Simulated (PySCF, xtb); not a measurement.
Ga(OH)2(SMe) (CH5GaO2S), SMILES [Ga]([S]C)([OH])[OH].

GFN2-xTB in xtb at its own geometry gives an orbital gap of 2.90 eV and a dipole moment of 2.74 D.

The structure is a stationary point at B3LYP-D3(BJ)/def2-SVP. The structure was generated by enumeration; whether it is a known compound was not checked. The values are those of a single conformer.

Problem. What does PySCF with PBE/def2-TZVP give? (The exact figures need the calculation; the answer reports its results.)

Solution. gap 4.10 eV (levels -5.89 and -1.79 eV), dipole 2.35 D.
